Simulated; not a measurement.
Reactions of `CC[Si](N)(O)F`.

Isolated molecules relaxed with PBE0-D4/def2-TZVP; ΔE leaves out vibrations. CBS: MP2 limit from def2 TZ/QZ plus the TZ coupled-cluster correction, frozen cores. This one scheme is used for every species, atoms too. Open shells (•) are unrestricted, without spin–orbit coupling. Spin–orbit coupling would lower the free atoms: a little for C, F, O, Si. def2 core potentials past Kr. Bonds to Br, Ge, Sn are less sure, by a few kJ/mol each and by 10 to 20 or more in all where they break to atoms, as the def2 sets lack core-valence functions. Scalar relativity is left out up to krypton. Each species was taken in one conformer, which may not be the lowest.

```json
{"reaction": "`CC[Si](N)(O)F` + HBr → `CC[Si](N)(O)Br` + H–F", "MP2/CBS(def2) (kJ/mol)": "39"}
{"reaction": "`CC[Si](N)(O)F` + `[CH3][SnH3]` → `CC[CH2][SnH3]` + `N[SiH](O)F`", "MP2/CBS(def2) (kJ/mol)": "47"}
{"reaction": "`CC[Si](N)(O)F` + NH₃ → `N[Si](N)(O)F` + `CC`", "MP2/CBS(def2) (kJ/mol)": "-75"}
{"reaction": "`CC[Si](N)(O)F` + `C[Si](O)(F)F` → `N[SiH](O)F` + `CCO[Si](C)(F)F`", "MP2/CBS(def2) (kJ/mol)": "89"}
{"reaction": "`CC[Si](N)(O)F` + `C[SiH2][SiH2]O` → `CC[SiH](O)F` + `C[SiH2][SiH](N)O`", "MP2/CBS(def2) (kJ/mol)": "6"}
{"reaction": "`CC[Si](N)(O)F` + `B[S][GeH3]` → `BS[Si](N)(O)F` + `C[CH2][GeH3]`", "MP2/CBS(def2) (kJ/mol)": "2"}
{"reaction": "`CC[Si](N)(O)F` → `CCF` + `N[Si]O`", "MP2/CBS(def2) (kJ/mol)": "398"}
{"reaction": "`CC[Si](N)(O)F` → `N[Si]F` + `CCO`", "MP2/CBS(def2) (kJ/mol)": "357"}
{"reaction": "`CC[Si](N)(O)F` + `C=N` → `C=N[Si](N)(O)F` + `CC`", "MP2/CBS(def2) (kJ/mol)": "-54"}
{"reaction": "`CC[Si](N)(O)F` → 2 C• + F• + 8 H• + N• + O• + Si•", "MP2/CBS(def2) (kJ/mol)": "5660"}
```

Q: Give the CCSD(T)/CBS values in the same order. (Best estimate.)

A: Computed: 48, 48, -74, 83, 9, 4, 377, 337, -51, 5562 kJ/mol.

Largest T1 diagnostic: 0.014, for `N[Si]F`.

Wall-clock times of runs on species here (2 to 15 atoms): PBE0-D4/def2-TZVP relaxation (24 runs), 0.76 s to 2.3 min each on 2 to 4 threads, plus one NVIDIA H100 GPU for 3 of the runs; PBE0-D4/def2-TZVP vibrational analysis (18 runs), 1.2 s to 3.4 min each on 2 to 4 threads. They ran on various AMD EPYC and Arm Neoverse processors (where recorded). Some hosts and some GPUs were shared, so the times are rough. The program was a development build.
